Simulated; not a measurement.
`O=C1OCC(F)O1`, charge 0, multiplicity 1.

(1) Give a relaxed structure at PBE0-D4/def2-TZVP (the Gaussian-basis code of the program). (An estimate is asked.)

Answers

(1) Computed: 
```xyz
10

O     2.655    0.001   -0.416
C     1.486    0.019   -0.257
O     0.722    1.121   -0.169
C    -0.645    0.752   -0.091
C    -0.589   -0.737    0.207
F    -0.766   -0.968    1.542
O     0.703   -1.095   -0.152
H    -1.129    1.304    0.713
H    -1.135    0.961   -1.044
H    -1.304   -1.358   -0.333
```
This is one stationary point; other conformers may exist.

Wall-clock time of a run on this molecule: PBE0-D4/def2-TZVP vibrational analysis, 3.1 min. It ran on 4 threads of Arm Neoverse V1. Shared host; development build.
